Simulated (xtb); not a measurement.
xtb input (GFN2-xTB):

```bash
xtb mol.xyz --gfn 2 --ohess tight --chrg -1 --uhf 0
```
mol.xyz:
```
11

C     -1.95600873     0.08961041    -0.23286478
C     -0.50205321     0.02171571    -0.06600929
C      0.22093724    -0.85715008     0.76664339
C      1.66393326    -0.59662114     0.67748371
C      1.95417002     0.36777831    -0.25760521
S      0.51231017     1.01216291    -0.94883532
H     -2.37262043     1.05437789     0.06909024
H     -2.50351145    -0.63535690     0.47512970
H     -2.25158118    -0.14848524    -1.21846815
H      2.39762318    -1.16025117     1.23002031
H      2.89760330     0.72638863    -0.50278658
```

The ring opens during the optimisation: the bond from S to the methyl-bearing carbon breaks, giving the open-chain thiolate CH3–C≡C–CH=CH–S⁻. The values below belong to that structure, which keeps one small imaginary mode (27.5i cm⁻¹), and not to the starting ring.

End of the output:

```
         :::::::::::::::::::::::::::::::::::::::::::::::::::::
         ::                  THERMODYNAMIC                  ::
         :::::::::::::::::::::::::::::::::::::::::::::::::::::
         :: total free energy         -16.583755499283 Eh   ::
         ::.................................................::
         :: total energy              -16.629505237325 Eh   ::
         :: zero point energy           0.077024988117 Eh   ::
         :: G(RRHO) w/o ZPVE           -0.031275250076 Eh   ::
         :: G(RRHO) contrib.            0.045749738041 Eh   ::
         :::::::::::::::::::::::::::::::::::::::::::::::::::::
imag cut-off (cm-1) :    5.00
 found            1  significant imaginary frequency
 writing imag mode distorted coords to xtbhess.xyz
 for further optimization.

optimized geometry written to: xtbopt.xyz

           -------------------------------------------------
          | TOTAL ENERGY              -16.629505237325 Eh   |
          | TOTAL ENTHALPY            -16.544889833620 Eh   |
          | TOTAL FREE ENERGY         -16.583755499283 Eh   |
          | GRADIENT NORM               0.000202855607 Eh/α |
          | HOMO-LUMO GAP               2.371876063763 eV   |
           -------------------------------------------------

------------------------------------------------------------------------
------------------------------------------------------------------------
 total:
 SCF:
 ANC optimizer:
 analytical hessian:
```
